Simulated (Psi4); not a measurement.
F4Ti, charge +1, doublet, geometry from GFN2-xTB of the parent state (such geometries of metal compounds can be far from the true shape) (the multiplicity is a formal guess).

Psi4 was given this input:
```
memory 2 GB

molecule {
1 2
  Ti   -0.00000000   -0.00000000   -0.00000000
  F     1.24118707    0.52094629   -1.19108730
  F     1.05052930   -0.83865025    1.19317781
  F    -1.25479205   -0.63428937   -1.11972909
  F    -1.03692432    0.95199333    1.11763858
}

set basis 3-21g
set reference uks

energy('pbe0')
print_variables()
```

Question: What does this run give for the <S^2>, nuclear repulsion energy, total energy, number of basis functions?

Answer: 
The <S^2> is 0.779, the nuclear repulsion energy is 321.6936 Eh and the total energy is -1241.8034 Eh. The number of basis functions is 65.

These values belong to the state on which the SCF converged, which isn't shown to be the lowest.
